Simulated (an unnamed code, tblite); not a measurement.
Cost and result up the ladder for trans-[FeCl2(acac)2]- (C10H14Cl2FeO4⁻) (31 atoms). The state is a sextet with charge -1. Geometry: PBE-D4/def2-SVP.

```xyz
31

Fe   -0.005    0.035    0.024
Cl    0.680   -1.488   -1.617
Cl   -0.699    1.541    1.669
O     0.298   -1.380    1.513
C    -0.609   -1.948    2.193
C    -0.122   -2.697    3.425
C    -1.997   -1.939    1.905
C    -2.580   -1.309    0.777
C    -4.086   -1.409    0.579
O    -1.962   -0.648   -0.111
H    -0.930   -3.231    3.961
H     0.666   -3.419    3.127
H     0.355   -1.970    4.114
H    -2.665   -2.482    2.589
H    -4.587   -2.037    1.339
H    -4.295   -1.813   -0.433
H    -4.514   -0.385    0.609
O    -0.300    1.445   -1.471
C     0.610    1.965   -2.185
C     0.125    2.673   -3.441
C     2.001    1.934   -1.912
C     2.579    1.331   -0.767
C     4.088    1.395   -0.587
O     1.951    0.719    0.149
H     0.936    3.179   -4.000
H    -0.361    1.924   -4.100
H    -0.656    3.412   -3.167
H     2.674    2.434   -2.623
H     4.596    2.003   -1.361
H     4.490    0.361   -0.614
H     4.321    1.803    0.418
```

The unnamed code on 8 threads of Arm Neoverse V2 on a shared host; xTB runs through tblite. Times are rough, summed over both states, and most runs start from the orbitals of an earlier one. No level here is sound enough to serve as a yardstick. The other state is a doublet at its own geometry.

The xTB rows come from tblite. Single mean-field runs in def2-TZVP are fitted with def2-universal-jkfit. HOMO above LUMO, or a gap near zero within one spin, warns that the state may not be the lowest or that an electron is smeared out. The name describes the sextet; other states may take another shape.

Run but left out: HF/STO-3G, HF/def2-SVP, MP2/def2-SVP (doublet: ⟨S²⟩ 1.60 to 2.47, where a pure state has 0.75).

xTB has no spin-polarisation term.

```
                            level  functions  doublet − sextet (eV)                                  remarks
r2SCAN-D4/def2-TZVP (with forces)        637                   0.47  spin-contaminated (⟨S²⟩ 0.93) (doublet)
            LDA (SPW92)/def2-TZVP        637                  -0.67  gap within one spin near zero (doublet)
                         GFN1-xTB        111                  -2.87                                        –
                         GFN2-xTB         97                  -3.35                                        –
                PBE0-D4/def2-TZVP        637                   0.87  spin-contaminated (⟨S²⟩ 0.90) (doublet)
   PBE-D4/def2-TZVP (with forces)        637                  -0.11                                        –
```

Question: Estimate how long each takes.

Answer: LDA (SPW92)/def2-TZVP 29 s; PBE-D4/def2-TZVP (with forces) 57 s; r2SCAN-D4/def2-TZVP (with forces) 2 min; PBE0-D4/def2-TZVP 3.7 min. On shared hardware such times vary by a factor of up to 3.
